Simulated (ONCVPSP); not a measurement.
## Before and after: ONCV potential for Fr (Z = 87)

```
Element                 : francium (Fr)
Generator               : ONCVPSP 4.0.1
Type                    : optimised norm-conserving Vanderbilt (ONCV)
Functional              : PBEsol
Relativity              : scalar-relativistic
Frozen core             : [Xe] 4f14 5d10
Valence charge          : 9
Reference configuration : 6s2 6p6 7s1
Partial waves           : 6s+7s: rc 2.85 bohr, ncon 4, nbas 9, qcut 5.4 1/bohr, 2 projectors; 6p: rc 3.00 bohr, ncon 4, nbas 8, qcut 3.9 1/bohr, 1 projector; d scattering state at 0.1 Ha: rc 3.00 bohr, ncon 4, nbas 8, qcut 3.2 1/bohr, 1 projector
Local potential         : polynomial inside 2.75 bohr (lpopt 2, dvloc0 6 Ha)
Core correction         : Teter function, fcfact 3, rcfact 1.25
```

All-electron outer shells of the reference configuration (PBEsol, scalar-relativistic, ld1.x):

```csv
shell,level (eV),outermost node (bohr),outermost maximum (bohr)
6s,-28.53,0.88,1.58
6p,-12.24,1.01,1.93
7s,-2.17,2.12,4.58
```

Change: all radii but the core radius scaled by about 1.19 (s 3.38, p 3.56, d 3.56 bohr); local potential polynomial inside 3.26 bohr (lpopt 2, dvloc0 6 Ha). In the d channel the program set the typed energies aside and used 0.050 Ha.

Cutoffs: the cutoffs (Ha) at which the residual kinetic energy of the hardest occupied pseudo-wave falls to 1 and 0.1 mHa per electron; they do not see the model core or the augmentation charge, which bear on the density cutoff. Errors are all-electron minus pseudo energies relative to the spin-unpolarised reference configuration.

Problem. What does the change do?

Solution. The potential gets softer (8.0 Ha and 9.7 Ha → 6.5 Ha and 8.3 Ha); of the 4 tests that both files solve, the error grows in 3 and shrinks in 0 by more than 15 % and 0.3 meV (median size 11.5 → 37.1 meV); neither file shows a bound ghost. A larger radius leaves more room for a smooth pseudo-wave, so fewer plane waves are needed. More of the atom is replaced by a form fitted at one configuration, so other configurations suffer.

| quantity | base | changed |
| --- | --- | --- |
| cutoff, loose | 8.0 Ha | 6.5 Ha |
| cutoff, tight | 9.7 Ha | 8.3 Ha |
| loose cutoff by channel | s 8.0 Ha, p 3.1 Ha | s 6.5 Ha, p 3.3 Ha |
| bound ghosts | none | none |
| GHOST(+) flags under 300 eV | none | none |
| error for 6s2 6p6 7s0, meV [ΔE 3.97 eV] | -0.3 | -1.2 |
| error for 6s2 6p6 7s0.5, meV [ΔE 1.52 eV] | -0.1 | -0.3 |
| error for 6s2 6p6 7s0 7p1, meV [ΔE 1.59 eV] | -23 | -73 |
| error for 6s2 6p5 7s1, meV [ΔE 16.32 eV] | -57 | -124 |
| rms error of d²Exc/dni dnj with the model core, mHa | 1.62 | 1.50 |

Of two timed runs behind this, the shorter took 6.4 s of wall time and the longer 6.8 s, on one thread (processor not recorded).
